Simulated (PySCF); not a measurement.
# Electron correlation in Bk⁶¹⁺ (berkelium, charge +61)

Starting occupation: [Kr]. Calculation: PySCF 2.14, in an even-tempered Gaussian basis (18 s from 4.7 bohr⁻², ratio 2.6; 16 p from 6.1 bohr⁻², ratio 2.6; 11 d from 6.1 bohr⁻², ratio 2.6; 5 f from 6.3 bohr⁻², ratio 2.8); X2C-1e with screened-nucleus spin-orbit coupling, Gaussian nucleus. Frozen: [Ar] 3d10; 8 electrons correlated; the 112 highest virtual spinors left out.

MP2 pair energies summed by pair of shells (mhartree):

| pair | energy | share (%) |
| --- | --- | --- |
| 4p3/2-4p3/2 | -140.85 | 42.2 |
| 4p1/2-4p3/2 | -106.30 | 31.9 |
| 4p3/2-4s1/2 | -32.38 | 9.7 |
| 4p1/2-4p1/2 | -26.32 | 7.9 |
| 4p1/2-4s1/2 | -16.40 | 4.9 |
| 4s1/2-4s1/2 | -11.33 | 3.4 |

Total MP2 correlation energy: -333.58 mhartree.

The virtual space was cut to 74 spinors, which keep -329.16 of the -333.58 mhartree of MP2 correlation.

```
  level  correlation energy (mhartree)
   CCSD                        -346.80
    (T)                          -1.36
CCSD(T)                        -348.16
```

Diagnostics: T1 = 8.3e-05, largest double amplitude 0.028.

Cost of the coupled-cluster step: 83 s of wall time on 1 thread of Neoverse-V1 (shared host), for 8 occupied and 74 virtual spinors.

At this charge the one-electron X2C treatment keeps the bare 1/r₁₂, with no two-electron picture change or Breit term. The effect here is smaller than on the frozen 1s shell.
